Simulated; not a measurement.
A nudged elastic band was laid between two geometries of F3HSi + H2S (8 atoms, charge 0, multiplicity 1).

The calculation used an electronic-structure code, UKS PBE-D4/def2-SVP.

* movable images: 7
* climbing image: yes
* spring: 5.0 eV/Å²
* optimiser: quadratic models (default)
* start path: through a guess of the saddle point
* force threshold: 0.05 eV/Å
* iteration limit: 60
* end points: relaxed

Image 0:

```xyz
8
Properties=species:S:1:pos:R:3
Si -1.095 0.498 -0.127
H -1.604 -0.754 0.464
F -0.323 0.268 -1.533
F -2.334 1.490 -0.441
F -0.101 1.308 0.865
H 1.952 -0.287 1.038
S 1.681 -1.507 0.498
H 1.823 -1.016 -0.763
```

Image 8:

```xyz
8
Properties=species:S:1:pos:R:3
Si -0.085 0.674 -0.440
H -1.283 -1.862 0.998
F -1.257 -0.230 -1.090
F -0.741 1.427 0.829
F 0.341 1.810 -1.512
H -1.002 -1.738 1.704
S 1.605 -0.495 0.058
H 2.421 0.414 -0.548
```

(1) What changes between the two ends?

(2) What energy profile does the band end with?

(3) What is the geometry of the highest image?

The band took 25 iterations and of the order of 15 core-minutes.

Answers

(1) Bonds broken: Si1–H2, H6–S7. Bonds formed: Si1–S7, H2–H6. F3HSi + H2S becomes F3HSSi + H2.

(2) It converged. The highest image is number 3 of 0 to 8, 40.6 kcal/mol above the first end and 45.3 kcal/mol above the last; the last end lies 4.7 kcal/mol below the first. A structure lower than the last end lies on the path between it and the top, so the climb from that side starts below the end, which may itself be a saddle point or a shallow side well. Neighbouring images differ by up to 1.8 eV, so the band resolves the path poorly. A vibrational analysis at the climbing image gives one clearly imaginary mode, 976i cm⁻¹: a first-order saddle point. The orbitals stay closed-shell, which can raise the energy where a bond breaks towards radicals; this wasn't checked here.

```json
{"image": "0", "path coordinate (Å)": "0.00", "energy (kcal/mol)": "0.0", "Si1–H2 (Å)": "1.47", "H6–S7 (Å)": "1.36", "Si1–S7 (Å)": "3.48"}
{"image": "1", "path coordinate (Å)": "1.56", "energy (kcal/mol)": "0.8", "Si1–H2 (Å)": "1.48", "H6–S7 (Å)": "1.36", "Si1–S7 (Å)": "3.45"}
{"image": "2", "path coordinate (Å)": "3.11", "energy (kcal/mol)": "2.6", "Si1–H2 (Å)": "1.48", "H6–S7 (Å)": "1.36", "Si1–S7 (Å)": "3.35"}
{"image": "3", "path coordinate (Å)": "4.67", "energy (kcal/mol)": "40.6", "Si1–H2 (Å)": "1.71", "H6–S7 (Å)": "1.74", "Si1–S7 (Å)": "2.37"}
{"image": "4", "path coordinate (Å)": "6.31", "energy (kcal/mol)": "0.2", "Si1–H2 (Å)": "2.97", "H6–S7 (Å)": "2.60", "Si1–S7 (Å)": "2.13"}
{"image": "5", "path coordinate (Å)": "7.95", "energy (kcal/mol)": "-4.9", "Si1–H2 (Å)": "3.64", "H6–S7 (Å)": "4.36", "Si1–S7 (Å)": "2.11"}
{"image": "6", "path coordinate (Å)": "9.59", "energy (kcal/mol)": "-5.0", "Si1–H2 (Å)": "3.47", "H6–S7 (Å)": "3.60", "Si1–S7 (Å)": "2.11"}
{"image": "7", "path coordinate (Å)": "11.24", "energy (kcal/mol)": "-4.8", "Si1–H2 (Å)": "3.79", "H6–S7 (Å)": "3.40", "Si1–S7 (Å)": "2.11"}
{"image": "8", "path coordinate (Å)": "12.88", "energy (kcal/mol)": "-4.7", "Si1–H2 (Å)": "3.15", "H6–S7 (Å)": "3.32", "Si1–S7 (Å)": "2.12"}
```

(3) 
```xyz
8
Properties=species:S:1:pos:R:3
Si -0.466 0.412 -0.253
H -0.786 -0.731 0.984
F -0.948 -0.020 -1.740
F -1.878 1.028 0.313
F 0.464 1.723 0.006
H 0.068 -1.109 0.626
S 1.430 -0.995 -0.447
H 2.116 -0.307 0.511
```

Run time: 7.7 min on 2 threads of Arm Neoverse V1, on a shared host, peak memory 0.16 GiB.
